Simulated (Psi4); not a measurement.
Here is a job for Psi4.
```
memory 2 GB

molecule {
0 2
  Br    0.00000000    0.00000000    0.00000000
}

set basis def2-tzvp
set reference uks

energy('pbe0')
print_variables()
```

### Question
What does this run give for the <S^2>, dipole moment, total energy, number of basis functions?

### Answer

```json
{
 "<S^2>": "0.753",
 "dipole_moment": "0.00 D",
 "total_energy": "-2573.8119 Eh",
 "number_of_basis_functions": "48"
}
```

These values belong to the state on which the SCF converged, which isn't shown to be the lowest.
